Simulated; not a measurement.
`C=N[Si](N)(O)F` + `B[S][AlH2]` → `BS[Si](N)(O)F` + `C=[N][AlH2]`  (redistribution)

Isolated molecules relaxed with PBE0-D4/def2-TZVP; ΔE leaves out vibrations. CCSD(T)/CBS adds triple-zeta CCSD(T) − MP2 to the extrapolated MP2 energy (def2 sets, frozen cores). Functionals use def2-TZVPP. One conformer a species, not always the lowest.

CCSD(T)/CBS gives +22.9 kJ/mol.

Question: Another level gave +8.9 kJ/mol. Which?
A. CCSD/def2-TZVPP
B. ωB97M-V/def2-TZVPP
C. r2SCAN-D4/def2-TZVPP
D. PBE-D4/def2-TZVPP

Answer: D. PBE-D4 8.9, CCSD/def2-TZVPP 25.2, ωB97M-V 19.3, r2SCAN-D4 12.9 kJ/mol.

Largest T1 diagnostic among the species: 0.015.

From PBE to PBE0 (25 % exact exchange), in def2-TZVPP and without D4, ΔE moves by +7.7 kJ/mol. In def2-TZVPP, CCSD(T) changes the Hartree–Fock value by −12.1 kJ/mol (the triples alone add −2.3 kJ/mol) and MP2 changes it by −12.9 kJ/mol.

CCSD(T)/CBS has its own doubt, a few kJ/mol and more with outer-core shells, so smaller differences from it don't rank the levels.

Wall-clock times of runs on species here: CCSD(T)/def2-TZVPP single point (4 runs), 14 s to 5.9 min each. They ran on 2 to 4 threads of Arm Neoverse V1 or Arm Neoverse V2 (where recorded). Some shared hosts; development build.
